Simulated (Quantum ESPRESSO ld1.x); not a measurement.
Species: Np+. Configuration: [Hg] 5f4.25 6p5.75 6d1 7s1 (fractional occupations, a model configuration). All-electron calculation, Dirac Kohn-Sham, PW86 exchange with PBE correlation, spin-unpolarised, spherical densities, point nucleus; open shells are shared between the two j in proportion to 2j + 1. Program: ld1.x of Quantum ESPRESSO 7.5.

Unscreened Slater integrals over Kohn-Sham orbitals (eV). Large and small components are both included.

| integral | value |
|---|---|
| F0(6d5/2,6d5/2) | 8.2027 |
| F2(6d5/2,6d5/2) | 4.2756 |
| F4(6d5/2,6d5/2) | 2.8129 |
| F0(6d5/2,6d3/2) | 8.4004 |
| F2(6d5/2,6d3/2) | 4.3718 |
| G2(6d5/2,6d3/2) | 4.3626 |
| G4(6d5/2,6d3/2) | 2.8720 |
| F0(6d5/2,5f7/2) | 10.161 |
| F2(6d5/2,5f7/2) | 3.3593 |
| F4(6d5/2,5f7/2) | 1.8104 |
| G1(6d5/2,5f7/2) | 2.2383 |
| G3(6d5/2,5f7/2) | 1.5855 |
| G5(6d5/2,5f7/2) | 1.1687 |
| F0(6d5/2,7s1/2) | 7.2016 |
| G2(6d5/2,7s1/2) | 2.9522 |
| F0(6d3/2,6d3/2) | 8.6157 |
| F2(6d3/2,6d3/2) | 4.4930 |
| F0(6d3/2,5f7/2) | 10.591 |
| F2(6d3/2,5f7/2) | 3.6572 |
| G3(6d3/2,5f7/2) | 1.8005 |
| G5(6d3/2,5f7/2) | 1.3228 |
| F0(6d3/2,7s1/2) | 7.3158 |
| G2(6d3/2,7s1/2) | 2.7901 |
| F0(5f7/2,5f7/2) | 17.416 |
| F2(5f7/2,5f7/2) | 8.4420 |
| F4(5f7/2,5f7/2) | 5.4349 |
| F6(5f7/2,5f7/2) | 3.9619 |
| F0(5f7/2,7s1/2) | 8.2598 |
| G3(5f7/2,7s1/2) | 0.64196 |
| F0(7s1/2,7s1/2) | 6.6268 |

The run behind this took 0.96 s (wall time) on one thread (processor not recorded).
